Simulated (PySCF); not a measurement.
Finite-field polarisability of Ne+ (neon, charge +1)

[He] 2s2 2p5, 2P determinant. All numbers are calculated (PySCF 2.14, scalar relativity by spin-free X2C-1e, in aug-cc-pCVTZ-DK with one added diffuse shell each of s, p, d, f type (8s7p5d3f, 75 functions)). Frozen: 1s2. Energy changes in a uniform field (μhartree):

```csv
axis,F (au),HF,MP2,CCSD,CCSD(T)
x,0.012,-94.770,-98.908,-98.555,-98.965
x,0.024,-379.120,-395.685,-394.273,-395.912
y,0.013,-102.989,-109.091,-108.795,-109.417
y,0.026,-412.075,-436.515,-435.330,-437.823
```

By symmetry the remaining axis equals y.

(1) Derive α along x at CCSD(T) from the two fields.

(2) And the mean polarisability at each level?

Results:

(1) With ΔE = −αF²/2 − γF⁴/24, α = −(16 ΔE(F) − ΔE(2F))/(6F²) = 1.374 bohr³.

(2) The components xx, yy, zz at CCSD(T) are 1.374, 1.295, 1.295, the third axis being equal by symmetry to one of the two computed. Means: HF 1.251, MP2 1.318, CCSD 1.315, CCSD(T) 1.321 bohr³.
